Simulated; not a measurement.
Saddle point of CH6F2Si2, closed shell (CH₆F₂Si₂ ([CH3][Si]([F])([F])[SiH3]) → CH₄F₂Si₂ ([F][Si]1([F])[CH2][SiH2]1) + H₂; bonds formed: Si2–C3, H4–H7; bonds broken: Si2–H7, C3–H4), PBE0-D4/def2-TZVP structure:

```
atom    x (Å)    y (Å)    z (Å)
 Si1  -0.0164  -1.1264  -0.7687
 Si2   1.0161   0.8198  -0.1372
  C3  -0.8714  -0.7499   0.7215
  H4  -0.6224   1.2662   0.3762
  F5  -0.8733  -0.8584  -2.0867
  F6   0.8642  -2.4085  -1.1101
  H7  -0.3372   2.0291   0.1478
  H8   1.5686   0.8248   1.2364
  H9   1.5861   2.0159  -0.8400
 H10  -1.9545  -0.8451   0.8018
 H11  -0.3598  -0.9675   1.6591
```

Energies are electronic, without zero-point energy. Barriers and step energies count from the start structure reached by relaxing down the imaginary mode; all methods use the PBE0-D4 structures, on which another method's saddle can fall below an end. Program: an electronic-structure code. Basis: def2-TZVPP, with def2-QZVPP for the basis limit. Cores are frozen in the correlated methods. B3LYP uses VWN-RPA correlation. Extrapolation: Hartree–Fock as exp(−7.88 √X), correlation as X^−2.97.

```tsv
method	barrier (eV)	step energy (eV)
SPW92	3.839	2.240
PBE-D4	3.965	2.150
BLYP-D4	4.096	2.204
r2SCAN-D4	4.194	2.229
B97M-V	?	2.215
PBE0-D4	4.231	2.280
B3LYP-D4	4.311	2.313
r2SCAN0-D4	4.356	2.315
BHLYP-D4	4.613	2.465
CAM-B3LYP-D4	4.481	2.396
wB97X-V	?	2.341
wB97M-V	?	2.264
B2PLYP	4.389	2.304
PBE-QIDH	4.410	2.328
RPA on PBE	4.371	2.249
HF	5.128	2.605
MP2	4.364	2.239
CCSD	4.561	2.360
CCSD(T)	4.422	2.292
```

(1) Fill in the withheld barriers. (To be estimated.)

No T1 diagnostic of these runs exceeds 0.015.

Answers

(1) By the calculation: wB97M-V 4.326; B97M-V 4.240; wB97X-V 4.493 eV. Each is the energy of the saddle less that of the start structure, by the same method.

For comparison, the barrier by CCSD(T) at an estimated basis limit (MP2 extrapolated from triple and quadruple zeta, plus CCSD(T) − MP2 in triple zeta) is 4.375 eV.

Labels in which every atom is bracketed show which atoms are joined, not bond orders.

For scale, one of the runs: CCSD(T)/def2-TZVPP, 261 basis functions, launched by `dft run in.yaml --threads 8 --pin off --events-out ev --progress --plain --max-ram 19148MiB`. Hardware: 8 CPU threads of an AMD EPYC 9R45, shared host. Wall time 27 s; peak host memory 6.2 GiB.
